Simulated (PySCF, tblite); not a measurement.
Isomers of C4H14SSi2, one GFN2-xTB conformer each. Single-point energies are computed at PBE0/pcSseg-1 (PySCF, gas phase, no added dispersion term), electronic only.

```
               SMILES  GFN2-xTB relative energy (kJ/mol)
    [SiH3]CCCCS[SiH3]                               90.7
    CCSC[SiH2]C[SiH3]                              215.5
CC(C)(C)[SiH2]S[SiH3]                                0.0
```

Conformers: `[SiH3:1][CH2:2][CH2:3][CH2:4][CH2:5][S:6][SiH3:7]` with Si1–C2–C3–C4 -59°, C2–C3–C4–C5 -61°, C3–C4–C5–S6 -55°, C4–C5–S6–Si7 -63°; `[CH3:1][CH2:2][S:3][CH2:4][SiH2:5][CH2:6][SiH3:7]` with C1–C2–S3–C4 -102°, C2–S3–C4–Si5 65°, S3–C4–Si5–C6 165°, C4–Si5–C6–Si7 56°; `[CH3:1][C:2]([CH3:3])([CH3:4])[SiH2:5][S:6][SiH3:7]` with C2–Si5–S6–Si7 180°.

Problem. What does PBE0/pcSseg-1 give for the same structures?

Solution. 
| SMILES | PBE0/pcSseg-1 E (Eh) | PBE0/pcSseg-1 (kJ/mol) | GFN2-xTB (kJ/mol) | point group |
| --- | --- | --- | --- | --- |
| CC(C)(C)[SiH2]S[SiH3] | -1137.43396 | 0.0 | 0.0 | Cs |
| [SiH3]CCCCS[SiH3] | -1137.39059 | 113.9 | 90.7 | C1 |
| CCSC[SiH2]C[SiH3] | -1137.38345 | 132.6 | 215.5 | C1 |

Both levels put the same isomer lowest; measured from each level's own lowest isomer, the values differ by up to 82.9 kJ/mol (CCSC[SiH2]C[SiH3]: 215.5 against 132.6). 

Problem. Which frontier levels, dipoles and rotational constants go with these structures?

Solution. 
```csv
SMILES,"HOMO (eV, PBE0/pcSseg-1)",LUMO (eV),dipole (D),"A, B, C (MHz)"
CC(C)(C)[SiH2]S[SiH3],-7.19,0.03,1.26,"3224, 679.2, 647.6"
[SiH3]CCCCS[SiH3],-6.85,0.24,1.43,"3651, 555.1, 542.6"
CCSC[SiH2]C[SiH3],-6.11,0.42,1.43,"2760, 574.0, 543.8"
```

Problem. What happens when harmonic zero-point energies from GFN2-xTB frequencies are added?

Solution. 
```csv
SMILES,ZPE (kJ/mol),electronic (kJ/mol),with ZPE (kJ/mol)
CC(C)(C)[SiH2]S[SiH3],429.6,0.0,0.0
[SiH3]CCCCS[SiH3],423.7,113.9,108.0
CCSC[SiH2]C[SiH3],421.0,132.6,124.0
```

The zero-point energies span 8.6 kJ/mol. The order is unchanged.

Wall time of the runs with 21 atoms in the input: PBE0/pcSseg-1 NMR shielding in PySCF (3 runs), 59 to 70 s each. They ran on one thread of Arm Neoverse N1 or Intel Xeon at 2.7 GHz. The hosts were shared with other jobs, which can slow a run.
